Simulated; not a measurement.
Species: the dubnium ion Db2+. Configuration: [Rn] 5f14 6d2 7s1.

Method: Dirac Kohn-Sham, PBE, spin-unpolarised, spherical densities, point nucleus; open shells fill j = l - 1/2 first; computed with a radial shooting solver on a logarithmic mesh with Libxc functionals.

Energy parts (eV):
total: -1082800.62
kinetic: 1466865.65
electron-nucleus: -2925188.46
Hartree: 392339.80
exchange-correlation: -16817.61

Orbitals (lengths in bohr, moments of r in powers of bohr):
orbital  occ.  eigenvalue (eV)       <r^4>  small-component weight
1s1/2       2        -161831.8   9.201e-08                1.76e-01
2s1/2       2        -31898.12  0.00001157                4.28e-02
2p1/2       2        -30849.64   6.329e-06                4.29e-02
2p3/2       4        -23256.11  0.00001576                3.38e-02
3s1/2       2        -8389.644   0.0004138                1.49e-02
3p1/2       2        -7920.564   0.0003427                1.49e-02
3p3/2       4        -6111.003   0.0006628                1.22e-02
3d3/2       4        -5423.512   0.0004049                1.21e-02
3d5/2       6        -5091.723   0.0004824                1.15e-02
4s1/2       2        -2312.203    0.007923                5.69e-03
4p1/2       2        -2094.488    0.007826                5.57e-03
4p3/2       4        -1592.596     0.01391                4.54e-03
4d3/2       4        -1265.017     0.01356                4.32e-03
4d5/2       6        -1179.148     0.01569                4.09e-03
4f5/2       6        -747.7444     0.01374                3.74e-03
4f7/2       8        -723.2241     0.01471                3.65e-03
5s1/2       2        -566.8915      0.1229                2.05e-03
5p1/2       2        -474.9419      0.1394                1.93e-03
5p3/2       4        -339.3389      0.2510                1.53e-03
5d3/2       4        -208.8040      0.3639                1.29e-03
5d5/2       6        -189.1265      0.4292                1.21e-03
6s1/2       2        -100.7048       2.707                5.26e-04
6p1/2       2         -71.7227       4.093                4.33e-04
6p3/2       4         -48.8613       9.042                2.91e-04
5f5/2       6         -41.8490       1.676                7.46e-04
5f7/2       8         -38.5161       1.922                7.10e-04
7s1/2       1         -20.5166       106.3                8.32e-05
6d3/2       2         -19.2338       44.09                1.36e-04
6d5/2       0         -17.7613       55.90                1.19e-04

The highest occupied level is 6d3/2 at -19.234 eV. The density falls to 0.001 e/bohr^3 at r = 4.09 bohr. For comparison, the ionisation energy in NIST's Atomic Spectra Database is 23 eV (theoretical). In exact Kohn-Sham theory the highest level is minus the ionisation energy, but local and semilocal functionals leave it too shallow, through self-interaction and a potential that decays too fast; potentials with the right tail come closer.

Beside tabulated values, note that spin-unpolarised runs miss the spin-polarisation part of the exchange energy of open shells.

Time and hardware: the calculation behind this took 0.32 s of wall time on one thread (processor not recorded).
